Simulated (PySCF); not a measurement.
C₃H₅N₂, SMILES c1[nH][nH+]cc1, charge +1.

Geometry: TPSSh-D3(BJ)/def2-SVP. The isomer is the one that the SMILES or the coordinates give; other isomers of the formula were not compared.

Two levels are set side by side: PBE/def2-TZVP (PySCF) and HF/def2-TZVP (PySCF). Same geometry, gas phase. Differences are taken from unrounded values.

| quantity | HF | PBE | PBE minus HF |
|---|---|---|---|
| orbital gap (eV) | 13.21 | 5.11 | -8.10 |
| highest occupied level (eV) | -15.63 | -12.33 | 3.31 |
| lowest empty level (eV) | -2.42 | -7.22 | -4.79 |
| mean polarisability (bohr³) | 40.3 | 41.4 | 1.1 |

PBE's occupied levels lie high since its potential decays too fast outside the molecule; exact exchange lowers them and widens the gap. Differences between two approximate levels are no errors against the true value.

Rough cost on one machine, each run with all the roots and properties that it gave: HF against PBE about 1/4.
